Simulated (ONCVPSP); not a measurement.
**Scattering properties, ONCV potential for Ga (Z = 31)**

* Element: Ga (Z = 31)
* Generator: ONCVPSP 4.0.1
* Type: optimised norm-conserving Vanderbilt (ONCV)
* Functional: LDA (Perdew-Zunger)
* Relativity: fully relativistic
* Frozen core: [Ar]
* Valence charge: 13
* Reference configuration: 3d10 4s2 4p0.5 (charge +0.5)
* Partial waves: 4s: rc 1.85 bohr, ncon 4, nbas 8, qcut 3.7 1/bohr, 2 projectors, debl 2.7 Ha; 4p: rc 1.90 bohr, ncon 4, nbas 7, qcut 4.4 1/bohr, 1 projector; 3d: rc 1.10 bohr, ncon 3, nbas 8, qcut 17.2 1/bohr, 3 projectors, debl 3.5 Ha
* Local potential: polynomial inside 0.75 bohr (lpopt 5, dvloc0 1 Ha)
* Core correction: Teter function, fcfact 2.25, rcfact 1.15

Open shells are filled in proportion to 2j + 1.

The phase is arctan(r·R′/R) of the radial function R(r), unwrapped; energies in Ha, scanned from -2 to 5 Ha. A pole is an energy at which the radial function vanishes at the test radius. The pseudo phase is shifted by a multiple of π to meet the all-electron one at the reference energy, and phase errors are pseudo minus all-electron; the curves can meet again beyond the range given. Levels narrower than the energy grid can be missing from the lists of poles.

Problem. For each channel, where are the poles, and over which energies does the pseudopotential scatter like the atom?

Solution.

| channel | radius (bohr) | reference energy (Ha) | poles, all-electron | poles, pseudo | unbroken range about the reference energy with phases within 0.05 rad | phase error 1 Ha above the reference energy (rad) |
| --- | --- | --- | --- | --- | --- | --- |
| s | 1.88 | -0.47 | 1.65 | 1.65 | below 4.3 | -0.000 |
| p3/2 | 1.92 | -0.21 | 2.26 | -1.27, 2.23 | -1.0 to 3.8 | +0.002 |
| p1/2 | 1.92 | -0.22 | 2.19 | -1.14, 2.19 | -0.9 to 4.0 | +0.004 |
| d5/2 | 1.12 | -0.85 | 0.32 | 0.32 | the whole range | -0.000 |
| d3/2 | 1.12 | -0.87 | 0.28 | 0.28 | the whole range | -0.000 |

Note: ghosts flagged at negative energy: s at -155.6 eV, p3/2 at -35.0 eV, p1/2 at -31.3 eV; no localised positive-energy state flagged. A true bound ghost makes a file unfit for plane-wave use.

Phases in the d5/2 channel:

```json
{"E (Ha)": "-1.98", "all-electron": "0.101", "pseudo": "0.101"}
{"E (Ha)": "-1.62", "all-electron": "-0.376", "pseudo": "-0.376"}
{"E (Ha)": "-1.26", "all-electron": "-0.817", "pseudo": "-0.817"}
{"E (Ha)": "-0.90", "all-electron": "-1.119", "pseudo": "-1.119"}
{"E (Ha)": "-0.54", "all-electron": "-1.313", "pseudo": "-1.313"}
{"E (Ha)": "-0.18", "all-electron": "-1.444", "pseudo": "-1.444"}
{"E (Ha)": "0.18", "all-electron": "-1.540", "pseudo": "-1.540"}
{"E (Ha)": "0.54", "all-electron": "-1.616", "pseudo": "-1.616"}
{"E (Ha)": "0.90", "all-electron": "-1.681", "pseudo": "-1.681"}
{"E (Ha)": "1.26", "all-electron": "-1.740", "pseudo": "-1.740"}
{"E (Ha)": "1.62", "all-electron": "-1.798", "pseudo": "-1.798"}
{"E (Ha)": "1.98", "all-electron": "-1.857", "pseudo": "-1.857"}
{"E (Ha)": "2.34", "all-electron": "-1.921", "pseudo": "-1.921"}
{"E (Ha)": "2.70", "all-electron": "-1.994", "pseudo": "-1.994"}
{"E (Ha)": "3.06", "all-electron": "-2.082", "pseudo": "-2.082"}
{"E (Ha)": "3.42", "all-electron": "-2.192", "pseudo": "-2.192"}
{"E (Ha)": "3.78", "all-electron": "-2.334", "pseudo": "-2.334"}
{"E (Ha)": "4.14", "all-electron": "-2.522", "pseudo": "-2.522"}
{"E (Ha)": "4.50", "all-electron": "-2.768", "pseudo": "-2.768"}
{"E (Ha)": "4.86", "all-electron": "-3.065", "pseudo": "-3.065"}
```

Cost: the ONCVPSP run behind this needed 8.3 s of wall time on one thread (processor not recorded).
